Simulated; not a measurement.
Species: Pr V. Configuration: [Xe] 4f1.

Method: Dirac Kohn-Sham, B86b exchange with PBE correlation, spin-unpolarised, spherical densities, finite nucleus; open shells are shared between the two j in proportion to 2j + 1; Fermi nuclear charge, rms radius 4.8919 fm; computed with a radial shooting solver on a logarithmic mesh with Libxc functionals.

Energy parts (hartree):
| part | energy |
|---|---|
| total | -9240.2068 |
| kinetic | 9938.6355 |
| electron-nucleus | -22444.7112 |
| Hartree | 3481.6761 |
| exchange-correlation | -215.8072 |

Orbitals (lengths in bohr, moments of r in powers of bohr; <r^-3> diverges for s and p1/2):
orbital      occ.  eigenvalue (hartree)  <r^-3>      <r>      <r^4>  small-component weight
1s1/2           2             -1537.178       -  0.02409  1.645e-06                4.78e-02
2s1/2           2             -248.7829       -   0.1026  0.0002691                1.04e-02
2p1/2           2             -235.2256       -  0.08605  0.0001688                1.04e-02
2p3/2           4             -217.5046    7509  0.09236  0.0002122                9.80e-03
3s1/2           2             -55.22928       -   0.2720    0.01086                3.21e-03
3p1/2           2             -49.46278       -   0.2617    0.01007                3.15e-03
3p3/2           4             -45.95308    1529   0.2740    0.01197                2.97e-03
3d3/2           4             -35.88788   251.7   0.2453   0.009073                2.85e-03
3d5/2           6             -35.13210   228.1   0.2491   0.009573                2.80e-03
4s1/2           2             -12.49054       -   0.6196     0.2722                1.00e-03
4p1/2           2             -10.32493       -   0.6363     0.3159                9.36e-04
4p3/2           4              -9.55800   335.4   0.6633     0.3725                8.77e-04
4d3/2           4              -5.99287   46.44   0.7111     0.5526                7.33e-04
4d5/2           6              -5.85620   41.69   0.7205     0.5820                7.18e-04
5s1/2           2              -2.97342       -    1.428      7.453                2.41e-04
5p1/2           2              -2.34313       -    1.565      11.04                2.02e-04
5p3/2           4              -2.21481   56.10    1.630      12.95                1.88e-04
4f5/2    0.428571              -1.79331   5.608   0.9280      2.549                4.21e-04
4f7/2    0.571429              -1.77670   5.468   0.9348      2.625                4.16e-04

The highest occupied level is 4f7/2 at -48.346 eV. For comparison, the ionisation energy in NIST's Atomic Spectra Database is 57.53 eV (semi-empirical). In exact Kohn-Sham theory the highest level is minus the ionisation energy, but local and semilocal functionals leave it too shallow, through self-interaction and a potential that decays too fast; potentials with the right tail come closer.

Beside tabulated values, note that spin-unpolarised runs miss the spin-polarisation part of the exchange energy of open shells.

The run behind this took 0.18 s (wall time) on one thread (processor not recorded).
